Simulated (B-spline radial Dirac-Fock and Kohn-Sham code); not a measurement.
# Levels of muonic ¹²³Sb

Nucleus: ¹²³Sb, Fermi distribution (skin thickness 2.3 fm), rms radius 4.6879 fm (measured, Angeli and Marinova 2013).

Calculated with a radial atomic solver, using the Dirac equation of a negative muon with reduced mass in the field of a spherical finite nucleus, with the Uehling potential to all orders; nuclear polarisation, deformation, hyperfine structure, self-energy, higher-order vacuum polarisation, relativistic recoil and electron screening are left out.

| level | binding (keV) | point nucleus, no QED (keV) | vacuum polarisation (keV) | ⟨r⟩ (fm) |
| --- | --- | --- | --- | --- |
| 1s1/2 | 5383 | 7583 | 36.786 | 10.2 |
| 2s1/2 | 1589 | 1913 | 8.051 | 34.5 |
| 2p1/2 | 1888 | 1913 | 10.984 | 24.1 |
| 2p3/2 | 1839 | 1844 | 10.214 | 25.0 |
| 3s1/2 | 743.0 | 842.4 | 2.776 | 74.0 |
| 3p1/2 | 833.5 | 842.4 | 3.442 | 61.0 |
| 3p3/2 | 819.9 | 821.8 | 3.258 | 62.1 |
| 3d3/2 | 824.6 | 821.8 | 2.837 | 51.6 |
| 3d5/2 | 818.2 | 815.4 | 2.755 | 52.2 |
| 4d3/2 | 463.1 | 461.9 | 1.172 | 103.7 |
| 4d5/2 | 460.4 | 459.2 | 1.140 | 104.5 |
| 4f5/2 | 460.2 | 459.2 | 0.944 | 89.5 |
| 4f7/2 | 458.8 | 457.9 | 0.932 | 89.9 |

Q: By how much does the finite nuclear size lower the 1s binding energy?

A: By 2236 keV, 29.49 % of the point-nucleus value (point value plus vacuum polarisation less the binding energy). The 1s orbit has ⟨r⟩ = 10.2 fm.
